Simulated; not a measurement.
Reactions of H₆O₂SiSn (`[OH][SnH2][O][SiH3]`).

Gas-phase electronic energies from the program, PBE0-D4/def2-TZVP geometries. CCSD(T)/CBS is the MP2 limit (def2-TZVPP, def2-QZVPP) plus CCSD(T) − MP2 in def2-TZVPP, frozen cores. This one scheme is used for every species. Double bonds are as drawn, so ΔE can hold a change between cis and trans. Functionals use def2-TZVPP. def2 core potentials past Kr. For Sn outer-core shells are correlated without core-valence functions, which leaves a few kJ/mol of doubt a bond. Each species was taken in one conformer, which may not be the lowest.

| reaction | PBE-D4 (kJ/mol) | CCSD(T)/CBS(def2) (kJ/mol) |
| --- | --- | --- |
| `[OH][SnH2][O][SiH3]` + `C[SiH](Cl)Cl` → `[SiH3]C[SiH](Cl)Cl` + `[OH][SnH2][OH]` | 86 | 102 |
| `[OH][SnH2][O][SiH3]` + `BNCC=C` → `BN([SiH3])CC=C` + `[OH][SnH2][OH]` | 62 | 69 |
| `[OH][SnH2][O][SiH3]` + `C/C=C/O` → `O/C=C/[SiH3]` + `C[O][SnH2][OH]` | 145 | 163 |
| `[OH][SnH2][O][SiH3]` + `CBN` → `CBN[SiH3]` + `[OH][SnH2][OH]` | 59 | 67 |
| `[OH][SnH2][O][SiH3]` + `O=CCO` → `O=[CH][SnH2][OH]` + `OCO[SiH3]` | 123 | 140 |
| `[OH][SnH2][O][SiH3]` + `C/C(Cl)=C/F` → `C/C(Cl)=C(\F)[SiH3]` + `[OH][SnH2][OH]` | 89 | 107 |
| `[OH][SnH2][O][SiH3]` + `C=C[Si](O)(O)O` → `C=C[Si](O)(O)O[SiH3]` + `[OH][SnH2][OH]` | -1 | 2 |
| `[OH][SnH2][O][SiH3]` + `O=CNCF` → `O=C[NH][SnH2][OH]` + `FCO[SiH3]` | 26 | 28 |
| `[OH][SnH2][O][SiH3]` + H₂O → `[OH][SnH2][OH]` + `O[SiH3]` | 14 | 23 |
| `[OH][SnH2][O][SiH3]` + BH₃ → `[BH2][SnH2][OH]` + `O[SiH3]` | 43 | 60 |

Largest T1 diagnostic: 0.016, for `O=C[NH][SnH2][OH]`.

Wall times of runs on species here (3 to 16 atoms): PBE-D4/def2-TZVPP single point (25 runs), 0.25 to 8.5 s each on 2 to 4 threads, plus one NVIDIA H100 GPU for 2 of the runs; PBE0-D4/def2-TZVP vibrational analysis (20 runs), 0.8 s to 4 min each on 2 to 4 threads. They ran on various AMD EPYC, Arm Neoverse and Intel Xeon processors (where recorded). Some hosts and some GPUs were shared with other jobs. The program was a development build.
